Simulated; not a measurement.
Initial-state core-level shifts of neutral thorium when its valence configuration changes from [Rn] 6d2 7s2. Method: Dirac Kohn-Sham, BLYP, spin-unpolarised, spherical densities, point nucleus; open shells fill j = l - 1/2 first; computed with a radial shooting solver on a logarithmic mesh with Libxc functionals. Shifts are changes of the shell-averaged eigenvalues in eV (positive: less bound).

[
 {"valence": "5f0.5 6d2 7s1.5", "2p": "+2.656", "3p": "+2.842", "4p": "+2.806", "4d": "+2.805"},
 {"valence": "5f0.5 6d1.5 7s2", "2p": "+2.118", "3p": "+2.309", "4p": "+2.276", "4d": "+2.274"},
 {"valence": "6d2 7s1 7p1", "2p": "-0.978", "3p": "-0.982", "4p": "-0.983", "4d": "-0.983"},
 {"valence": "6d3 7s1", "2p": "+1.147", "3p": "+1.140", "4p": "+1.132", "4d": "+1.133"},
 {"valence": "6d2 7s0.5 7p1.5", "2p": "-1.437", "3p": "-1.445", "4p": "-1.446", "4d": "-1.446"},
 {"valence": "6d1 7s2 7p1", "2p": "-2.351", "3p": "-2.345", "4p": "-2.334", "4d": "-2.335"},
 {"valence": "6d2 7p2", "2p": "-1.882", "3p": "-1.892", "4p": "-1.894", "4d": "-1.894"},
 {"valence": "6d2 7s1.5 7p0.5", "2p": "-0.500", "3p": "-0.502", "4p": "-0.503", "4d": "-0.502"}
]

Timing: 9 timed runs behind this took 0.17 to 0.18 s of wall time each (median 0.18 s), on one thread (processor not recorded).
